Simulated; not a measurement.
Reaction (substitution at a C–C bond): `C#CC#[C][AlH2]` + `O=CO` → `C#COC=O` + `C#[C][AlH2]`

Calculated with an electronic-structure code (gas phase, PBE0-D4/def2-TZVP geometries, no zero-point term in ΔE). CCSD(T)/CBS adds triple-zeta CCSD(T) − MP2 to the extrapolated MP2 energy (def2 sets, frozen cores). This one scheme is used for every species. Functionals use def2-TZVPP. B3LYP here is the variant with VWN-RPA as its local correlation; programs differ in this. Each species was taken in one conformer, which may not be the lowest.

```tsv
level	ΔE (kJ/mol)
BLYP-D4	141.8
r2SCAN0-D4	141.7
B3LYP	139.8
r2SCANh	144.6
r2SCAN0	141.7
HF/def2-SVP	122.9
MP2/def2-SVP	140.6
CCSD/def2-SVP	126.0
```

Q: What does CCSD(T)/CBS give? (An estimate is asked.)

A: Computed: +132.7 kJ/mol. The listed levels differ from it by 9.1, 9.0, 7.1, 11.9, 9.0, -9.8, 7.9, -6.7 kJ/mol.

Largest T1 diagnostic among the species: 0.016.

From PBE to PBE0 (25 % exact exchange), in def2-TZVPP and without D4, ΔE moves by −4.2 kJ/mol. At CCSD(T), def2-SVP lies −3.6 kJ/mol from the extrapolated value and def2-TZVPP −1.4 kJ/mol. Leaving LDA and LC-ωPBE aside and taking each functional with its dispersion term where it has one, the values, not all of them listed here, spread over 26.7 kJ/mol, from ωB97X-V to B97M-V.

CCSD(T)/CBS has its own doubt, a few kJ/mol and more with outer-core shells, so smaller differences from it don't rank the levels.

Wall-clock times of runs on species here (5 to 8 atoms): BLYP-D4/def2-TZVPP single point (4 runs), 1.2 to 4.1 s each; r2SCAN0-D4/def2-TZVPP single point (4 runs), 2.4 to 9 s each; wB97X-V/def2-TZVPP single point (4 runs), 3.2 to 15 s each; PBE0-D4/def2-TZVP vibrational analysis (3 runs), 36 s to 3.7 min each. They ran on 2 threads of AMD EPYC or Arm Neoverse N1 (where recorded). Some hosts were shared, and the program was a development build.
